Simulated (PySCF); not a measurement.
# Finite-field polarisability of Zn⁺ (zinc, charge +1)

[Ar] 3d10 4s1, 2S determinant. Computed with PySCF 2.14 in aug-cc-pVDZ-PP with ECP10MDF (5s5p4d2f, 54 functions), with scalar relativity through the core potential. Frozen: 3s2 3p6. Energy changes in a uniform field (μhartree):

```tsv
axis	F (au)	HF	MP2	CCSD	CCSD(T)
x	0.0028	-100.391	-82.046	-86.302	-85.329
x	0.0056	-401.395	-328.175	-345.128	-341.243
```

Q: Derive α along x at CCSD(T) from the two fields.

A: With ΔE = −αF²/2 − γF⁴/24, α = −(16 ΔE(F) − ΔE(2F))/(6F²) = 21.77 bohr³.

Q: And the mean polarisability at each level?

A: HF 25.61, MP2 20.93, CCSD 22.02, CCSD(T) 21.77 bohr³.

A double-zeta set is small for polarisabilities.
